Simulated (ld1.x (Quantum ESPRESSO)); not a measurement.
# Plane-wave convergence, TM semilocal potential for lawrencium (Lr)

| Property | Result |
| --- | --- |
| Element | Lr |
| Generator | ld1.x (Quantum ESPRESSO) 7.5 |
| Type | norm-conserving Troullier–Martins (semilocal form) |
| Functional | PBEsol |
| Relativity | scalar-relativistic |
| Frozen core | [Xe] 4f14 5d10 |
| Valence charge | 25 |
| Reference configuration | 5f14 6s2 6p6 6d0 7s2 7p1 |
| Partial waves | 6s (bound): rc 1.55 bohr; 6p (bound): rc 1.80 bohr; 5f (bound): rc 0.75 bohr; 6d (bound, empty): rc 2.50 bohr |
| Local potential | the d channel |
| Core correction | none |

Occupied shells without a wave of their own: 7p, 7s. They enter only through the test configuration that unscreens the potential.

The pseudo-atom Hamiltonian at the reference potential is diagonalised in spherical Bessel functions j_l(qr) that vanish at 20 bohr, with q² up to the cutoff. All-electron valence levels (Ry): 6s -5.4235, 7s -0.4857, 6p -2.3832, 7p -0.1394, 5f -1.0541, 6d -0.2202.

Question: How do the lowest levels (Ry) of each channel move with the cutoff, and are there ghosts?

Answer:

| cutoff (Ry) | s #1 | s #2 | s #3 | p #1 | p #2 | f #1 | d #1 | d #2 | Σ f·Δε (mRy) |
| --- | --- | --- | --- | --- | --- | --- | --- | --- | --- |
| 8 | -4.8732 | -0.4688 | -0.0323 | -2.2381 | -0.1259 | 0.0971 | -0.1809 | 0.0359 | 18237.6 |
| 25 | -5.3585 | -0.5090 | -0.0371 | -2.3662 | -0.1392 | 0.0970 | -0.2201 | 0.0332 | 16403.4 |
| 50 | -5.4076 | -0.5201 | -0.0386 | -2.3817 | -0.1405 | 0.0967 | -0.2202 | 0.0332 | 16185.4 |
| 100 | -5.4227 | -0.5220 | -0.0388 | -2.3832 | -0.1406 | -0.5458 | -0.2202 | 0.0332 | 7147.5 |
| 180 | -5.4235 | -0.5221 | -0.0388 | -2.3832 | -0.1406 | -0.9534 | -0.2202 | 0.0332 | 1438.8 |
| 400 | -5.4235 | -0.5221 | -0.0388 | -2.3832 | -0.1406 | -1.0562 | -0.2202 | 0.0332 | 0.0 |

Result: no extra level below or beside the all-electron valence levels (s, p, f, d tested); the semilocal form is local in each channel, so this says nothing of the separable form that plane-wave codes build from it; 10 mRy is reached at over 300 Ry and 1 mRy at over 300 Ry.

The potential misses its own reference levels by up to 0.5 eV. No test is counted, since the test run did not reproduce the reference configuration.

The calculation behind this took 7.9 s on one thread (processor not recorded).
